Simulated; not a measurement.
C6H4, SMILES `[c]1cc[c]cc1` (charge 0, multiplicity 1).

Cartesian coordinates (Å):
```xyz
10

C     -0.1421     1.3373    -0.1280
C     -1.2605     0.6045    -0.0807
C     -1.1051    -0.8580     0.0593
C      0.1421    -1.3373     0.1280
C      1.2605    -0.6045     0.0807
C      1.1051     0.8580    -0.0592
H     -2.2831     0.9485    -0.1325
H     -2.0323    -1.4108     0.0933
H      2.2831    -0.9485     0.1324
H      2.0323     1.4108    -0.0934
```
Charge 0, spin multiplicity 1.

### Question
Give the natural occupations of the active orbitals, the CASSCF energy and the corrected energy for frozen-core SC-NEVPT2@CASSCF(6e,6o)/cc-pVTZ // B3LYP-D3(BJ)/def2-TZVP run with an electronic-structure code.

### Answer

The natural occupations is 1.93, 1.92, 1.39, 0.61, 0.08, 0.06, the CASSCF energy is -229.5059 Ha and the corrected energy comes out as -230.3545 Ha.
